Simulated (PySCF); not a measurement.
Isomers C$_{7}$H$_{12}$BN:

A. `CC1CCB(C#N)CC1`
B. SMILES Bc1cccn1C(C)C
C. `CC[BH2-][n+]1ccccc1`
D. SMILES CB(C)C(C#N)=C(C)C
E. `C(CC#[N+][BH2-]C#CC)C`

Spectrum 1. ¹H NMR (400 MHz, computed): δ 8.93 (d, 2H), 7.81 (t, 1H), 7.39 (m, 2H), 3.07 (br, 2H), 1.04 (t, 3H), 0.51 (m, 2H). ¹³C{¹H} NMR (computed): δ 154.0 (CH), 143.2 (CH), 129.7 (CH), 27.8 (CH2), 15.2 (CH3).

Spectrum 2. ¹H NMR (400 MHz, computed): δ 2.71 (br, 2H), 2.18 (t, 2H), 1.80 (s, 3H), 1.72 (m, 2H), 1.10 (t, 3H). ¹³C{¹H} NMR (computed): δ 118.5 (C), 96.8 (C), 93.3 (C), 22.1 (CH2), 19.9 (CH2), 15.7 (CH3), 6.1 (CH3).

Spectrum 3. ¹H NMR (400 MHz, computed): δ 2.03 (m, 2H), 1.70 (m, 2H), 1.18 (m, 1H), 1.04 (m, 3H), 0.94 (m, 2H), 0.91 (m, 2H). ¹³C{¹H} NMR (computed): δ 131.5 (C), 34.3 (CH), 32.9 (CH2), 31.4 (CH2), 24.6 (CH3).

Spectrum 4. ¹H NMR (400 MHz, computed): δ 7.26 (m, 1H), 7.18 (m, 1H), 6.59 (m, 1H), 6.28 (br, 2H), 5.02 (sept, 1H), 1.36 (d, 6H). ¹³C{¹H} NMR (computed): δ 148.0 (C), 141.1 (CH), 132.8 (CH), 116.8 (CH), 47.9 (CH), 25.7 (CH3).

Spectrum 5. ¹H NMR (400 MHz, computed): δ 2.31 (s, 3H), 2.01 (s, 3H), 1.18 (s, 6H). ¹³C{¹H} NMR (computed): δ 179.3 (C), 125.0 (C), 124.8 (C), 28.8 (CH3), 25.8 (CH3), 16.9 (CH3).

Method: GIAO PBE0/pcSseg-1 shieldings, coordinates at the PBE0-D3(BJ)/def2-SVP level, in PySCF 2.14 (one computed conformer, one averaged value for each set of equivalent atoms, in vacuum, non-relativistic Hamiltonian).

Chemical shifts δ = σref − σ; ¹H (σref 31.27), ¹³C (σref 184.41) against TMS, all at this level. Where no couplings were computed, multiplicities follow the n + 1 count of equivalent neighbours, and m marks all less simple cases (inequivalent or close neighbours, rings, F or P nearby). Couplings to H on boron are left out. Carbons bonded to boron are broad in practice. Shifts are as computed. Against solution values, carbons near 30 ppm lie about +2 ppm off and those near 130 ppm about +5 ppm. Of 1309 compounds with measured shifts, 239 miss one by over three times the rms of a fit or turn the order of signals round; such compounds aren't used in these exercises.

Which spectrum belongs to which compound?

## Answers

1–C, 2–E, 3–A, 4–B, 5–D.

- Spectrum 1 (C): 5 ¹³C signals; δC 154.0 is an aromatic CH next to a ring nitrogen; δC 129.7 is an aromatic CH.
- Spectrum 2 (E): 7 ¹³C signals; δC 96.8 is an alkyne carbon; δC 93.3 is an alkyne carbon.
- Spectrum 3 (A): 5 ¹³C signals; δC 131.5 is a nitrile carbon; δC 34.3 is an sp3 CH in a ring.
- Spectrum 4 (B): 6 ¹³C signals; δC 47.9 is an sp3 CH bonded to N; δC 25.7 is a methyl carbon.
- Spectrum 5 (D): 6 ¹³C signals; δC 125.0 is a nitrile carbon; δC 124.8 is a fully substituted alkene carbon.

Time and hardware: 5 timed runs behind this (PBE0/pcSseg-1 NMR shielding; inputs of 21 atoms) needed 28 s to 2.3 min of wall time each (median 77 s), on one thread of various Arm Neoverse and Intel Xeon processors. The hosts were shared, so the times are rough.
